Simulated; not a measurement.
C23⁺. The state is a doublet with charge 1. Geometry PBE-D4/def2-SVP.

| atom | x (Å) | y (Å) | z (Å) |
| --- | --- | --- | --- |
| C1 | 9.582 | -8.549 | 6.162 |
| C2 | -9.488 | 8.649 | -6.169 |
| C3 | 0.833 | -0.818 | 0.557 |
| C4 | 5.183 | -4.703 | 3.333 |
| C5 | 2.568 | -2.382 | 1.665 |
| C6 | 8.691 | -7.777 | 5.578 |
| C7 | -4.334 | 3.909 | -2.775 |
| C8 | 4.311 | -3.933 | 2.777 |
| C9 | -1.756 | 1.542 | -1.103 |
| C10 | -5.190 | 4.696 | -3.333 |
| C11 | -6.901 | 6.272 | -4.457 |
| C12 | -6.047 | 5.485 | -3.896 |
| C13 | 7.810 | -7.006 | 5.014 |
| C14 | -3.475 | 3.119 | -2.215 |
| C15 | 6.934 | -6.240 | 4.453 |
| C16 | -2.617 | 2.331 | -1.659 |
| C17 | 3.437 | -3.158 | 2.220 |
| C18 | 6.060 | -5.473 | 3.893 |
| C19 | -7.757 | 7.060 | -5.021 |
| C20 | 1.699 | -1.600 | 1.110 |
| C21 | -8.616 | 7.853 | -5.588 |
| C22 | -0.032 | -0.033 | 0.004 |
| C23 | -0.895 | 0.755 | -0.550 |

Single mean-field runs in def2-TZVP are fitted with def2-universal-jkfit. At PBE-D4/def2-SVP the gap within one spin of the charge 1 doublet nearly closes, so an electron or hole may be smeared out by delocalisation error. At r2SCAN-D4/def2-TZVP, PBE0-D4/def2-SVP, PBE0-D4/def2-TZVP the charge 1 doublet is spin-contaminated (final ⟨S²⟩ up to 1.49, 0.75 for a pure state). Another isomer (doublet) lies 2.08 eV lower at PBE0-D4/def2-TZVP; other spin states weren't run for this one.

Estimate the α-spin orbital energies around the gap (eV) with PBE-D4/def2-SVP, r2SCAN-D4/def2-TZVP, B97M-V/def2-TZVP, PBE0-D4/def2-SVP, PBE0-D4/def2-TZVP.


```tsv
orbital	PBE-D4/def2-SVP	r2SCAN-D4/def2-TZVP	B97M-V/def2-TZVP	PBE0-D4/def2-SVP	PBE0-D4/def2-TZVP
HOMO−13	-12.26	-12.55	-12.42	-13.59	-13.53
HOMO−12	-12.17	-12.45	-12.34	-13.50	-13.44
HOMO−11	-11.74	-12.00	-11.86	-12.97	-12.92
HOMO−10	-11.64	-11.89	-11.78	-12.88	-12.82
HOMO−9	-11.15	-11.39	-11.24	-12.28	-12.22
HOMO−8	-11.06	-11.27	-11.15	-12.17	-12.11
HOMO−7	-10.51	-10.72	-10.56	-11.51	-11.58
HOMO−6	-10.41	-10.58	-10.46	-11.45	-11.45
HOMO−5	-9.81	-10.09	-10.31	-11.38	-11.32
HOMO−4	-9.71	-10.09	-10.31	-11.18	-11.26
HOMO−3	-9.44	-10.01	-9.83	-10.69	-10.65
HOMO−2	-9.44	-9.85	-9.72	-10.52	-10.47
HOMO−1	-9.12	-9.37	-9.13	-9.96	-9.92
HOMO	-8.98	-9.12	-8.96	-9.71	-9.68
LUMO	-8.26	-8.19	-8.08	-7.82	-7.76
LUMO+1	-8.19	-8.14	-8.03	-7.80	-7.75
LUMO+2	-7.44	-7.43	-7.24	-6.96	-6.90
LUMO+3	-7.33	-7.29	-7.14	-6.86	-6.80
LUMO+4	-6.45	-6.38	-6.19	-5.79	-5.74
LUMO+5	-6.35	-6.25	-6.09	-5.69	-5.65
β HOMO	-8.89	-8.95	-8.84	-9.32	-9.29
β LUMO	-8.83	-8.68	-8.58	-8.23	-8.17
```

Wall times with 23 atoms in the input: PBE-D4/def2-SVP single point, 29 s; PBE0-D4/def2-SVP single point, 33 s; r2SCAN-D4/def2-TZVP single point, 39 s; PBE0-D4/def2-TZVP single point, 44 s; B97M-V/def2-TZVP single point, 50 s. They ran on one NVIDIA H100 GPU, with 2 threads of AMD EPYC 7R13. Launch command: `dft run in.yaml --threads 2 --pin off --events-out ev --progress --plain --max-ram 32768MiB --backend cuda --devices 0, --max-vram 18GiB`. Each time covers all that its run computed. The hosts and some GPUs were shared, so the times are rough. The program was a development build.
